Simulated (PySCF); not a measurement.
Isomers of C5H14N2, mass 102.116 u with the commonest isotopes. Method: PBE0/pcSseg-1 in PySCF (dipole) on a GFN2-xTB geometry, gas phase. One conformer each, none proved a minimum here; rigid rotors.

Question: Order these by out-of-plane moment Σ m c² = (Ia + Ib − Ic)/2, largest first.
A. `[CH3:1][NH:2][NH:3][CH2:4][CH:5]([CH3:6])[CH3:7]` with C1–N2–N3–C4 -55°, N2–N3–C4–C5 -171°, N3–C4–C5–C6 -73°
B. `[CH3:1][CH2:2][CH2:3][CH2:4][NH:5][NH:6][CH3:7]` with C1–C2–C3–C4 -177°, C2–C3–C4–N5 59°, C3–C4–N5–N6 67°, C4–N5–N6–C7 54°
C. `[CH3:1][CH2:2][NH:3][CH2:4][CH2:5][NH:6][CH3:7]` with C1–C2–N3–C4 173°, C2–N3–C4–C5 76°, N3–C4–C5–N6 52°, C4–C5–N6–C7 73°
D. `[CH3:1][CH2:2][CH2:3][NH:4][NH:5][CH2:6][CH3:7]` with C1–C2–C3–N4 71°, C2–C3–N4–N5 164°, C3–N4–N5–C6 84°, N4–N5–C6–C7 175°
E. `[CH3:1][CH2:2][CH2:3][NH:4][N:5]([CH3:6])[CH3:7]` with C1–C2–C3–N4 177°, C2–C3–N4–N5 -172°, C3–N4–N5–C6 151°
F. `[CH3:1][CH2:2][N:3]([CH3:4])[N:5]([CH3:6])[CH3:7]` with C1–C2–N3–C4 169°, C2–N3–N5–C6 146°
G. `[CH3:1][CH2:2][C@H:3]([CH3:4])[NH:5][NH:6][CH3:7]` with C1–C2–C3–C4 -65°, C2–C3–N5–N6 61°, C3–N5–N6–C7 -154°

Answer: F (56.13 u·Å²), B (39.77 u·Å²), C (36.26 u·Å²), A (32.79 u·Å²), G (27.31 u·Å²), D (25.72 u·Å²), E (17.88 u·Å²).

Question: Order these by rotational constant B, smallest first.
A. `[CH3:1][CH2:2][C@H:3]([CH3:4])[NH:5][NH:6][CH3:7]` with C1–C2–C3–C4 -65°, C2–C3–N5–N6 61°, C3–N5–N6–C7 -154°
B. `[CH3:1][CH2:2][CH2:3][N:4]([NH2:5])[CH2:6][CH3:7]` with C1–C2–C3–N4 174°, C2–C3–N4–N5 67°, C3–N4–N5–H 44° and -76°, C3–N4–C6–C7 171°
C. `[CH3:1][CH2:2][CH2:3][NH:4][NH:5][CH2:6][CH3:7]` with C1–C2–C3–N4 71°, C2–C3–N4–N5 164°, C3–N4–N5–C6 84°, N4–N5–C6–C7 175°
D. `[CH3:1][CH2:2][N:3]([CH3:4])[N:5]([CH3:6])[CH3:7]` with C1–C2–N3–C4 169°, C2–N3–N5–C6 146°
E. `[CH3:1][CH2:2][NH:3][CH2:4][CH2:5][NH:6][CH3:7]` with C1–C2–N3–C4 173°, C2–N3–C4–C5 76°, N3–C4–C5–N6 52°, C4–C5–N6–C7 73°
F. `[CH3:1][CH2:2][CH2:3][NH:4][N:5]([CH3:6])[CH3:7]` with C1–C2–C3–N4 177°, C2–C3–N4–N5 -172°, C3–N4–N5–C6 151°

Answer: C (952.8 MHz), F (1081 MHz), B (1176 MHz), E (1206 MHz), A (1458 MHz), D (2083 MHz).

Question: Order these by radius of gyration √(Σ m r²/M), largest first.
A. `[CH3:1][CH2:2][CH2:3][NH:4][NH:5][CH2:6][CH3:7]` with C1–C2–C3–N4 71°, C2–C3–N4–N5 164°, C3–N4–N5–C6 84°, N4–N5–C6–C7 175°
B. `[CH3:1][CH2:2][NH:3][CH2:4][CH2:5][NH:6][CH3:7]` with C1–C2–N3–C4 173°, C2–N3–C4–C5 76°, N3–C4–C5–N6 52°, C4–C5–N6–C7 73°
C. `[CH3:1][CH2:2][N:3]([CH3:4])[N:5]([CH3:6])[CH3:7]` with C1–C2–N3–C4 169°, C2–N3–N5–C6 146° (ethyl trimethylhydrazine)
D. `[CH3:1][CH2:2][C@H:3]([CH3:4])[NH:5][NH:6][CH3:7]` with C1–C2–C3–C4 -65°, C2–C3–N5–N6 61°, C3–N5–N6–C7 -154°
E. `[CH3:1][CH2:2][CH2:3][NH:4][N:5]([CH3:6])[CH3:7]` with C1–C2–C3–N4 177°, C2–C3–N4–N5 -172°, C3–N4–N5–C6 151°

Answer: A (2.358 Å), E (2.268 Å), B (2.169 Å), D (2.063 Å), C (1.835 Å).

```
       SMILES  point group  Ia (u·Å²)  Ib (u·Å²)  Ic (u·Å²)      κ  μa (D)  μb (D)  μc (D)
  CCN(C)N(C)C           C1     157.51     242.57     287.82  -0.55    0.64    0.69    0.55
      CCNCCNC           C1      97.34     419.19     444.01  -0.97    1.28    0.93    1.17
    CCCNN(C)C           C1      75.39     467.68     507.30  -0.97    0.22    0.87    0.84
CC[C@H](C)NNC           C1     115.16     346.72     407.26  -0.86    0.67    1.45    0.12
      CCCCNNC           C1     100.80     416.43     437.69  -0.97    0.27    0.50    1.51
    CNNCC(C)C           C1      94.48     425.65     454.55  -0.96    0.40    0.78    1.42
      CCCNNCC           C1      62.96     530.40     541.92  -0.99    0.52    1.39    0.11
    CCCN(N)CC           C1      77.00     429.86     470.61  -0.96    1.42    0.06    0.83
```

Time and hardware: 8 timed runs behind this (PBE0/pcSseg-1 NMR shielding; inputs of 21 atoms) needed 27 s to 1.7 min of wall time each (median 65 s), on one thread of various AMD EPYC, Arm Neoverse and Intel Xeon processors (where recorded). Some hosts were shared with other jobs.
